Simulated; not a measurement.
`S[SiH2][CH2][GaH2]` + `BC` → `CB[CH2][GaH2]` + `[SiH3]S`  (formal exchange of groups at a C–Si bond)

Gas-phase electronic energies from the program, PBE0-D4/def2-TZVP geometries. CCSD(T)/CBS adds triple-zeta CCSD(T) − MP2 to the extrapolated MP2 energy (def2 sets, frozen cores). This one scheme is used for every species. Functionals use def2-TZVPP. For Ga outer-core shells are correlated without core-valence functions, which leaves a few kJ/mol of doubt a bond. Scalar relativity is left out up to krypton. Each species was taken in one conformer, which may not be the lowest.

```csv
level,ΔE (kJ/mol),difference from CCSD(T)/CBS
PBE-D4,-28.4,-6.2
PBE0-D4,-25.6,-3.4
B2PLYP,-24.5,-2.3
PBE,-29.6,-7.4
PBE0,-26.8,-4.6
SCS-MP2/def2-TZVPP,-21.8,0.4
CCSD(T)/def2-TZVPP,-24.1,-1.9
HF/def2-QZVPP,-18.2,4.0
MP2/CBS(def2),-20.6,1.6
CCSD/CBS(def2),-21.5,0.7
CCSD(T)/CBS,-22.2,0
```

Largest T1 diagnostic among the species: 0.012.

In def2-TZVPP, CCSD(T) changes the Hartree–Fock value by −5.5 kJ/mol (the triples alone add −0.7 kJ/mol) and MP2 changes it by −3.9 kJ/mol.

CCSD(T)/CBS has its own doubt, a few kJ/mol and more with outer-core shells, so smaller differences from it don't rank the levels.

Wall times of runs on species here (6 to 12 atoms): PBE-D4/def2-TZVPP single point (4 runs), 1.2 to 2.7 s each; PBE0-D4/def2-TZVP vibrational analysis (3 runs), 28 to 67 s each. They ran on 2 to 4 threads of AMD EPYC 9R45 or Arm Neoverse V1 (where recorded). Some hosts were shared, and the program was a development build.
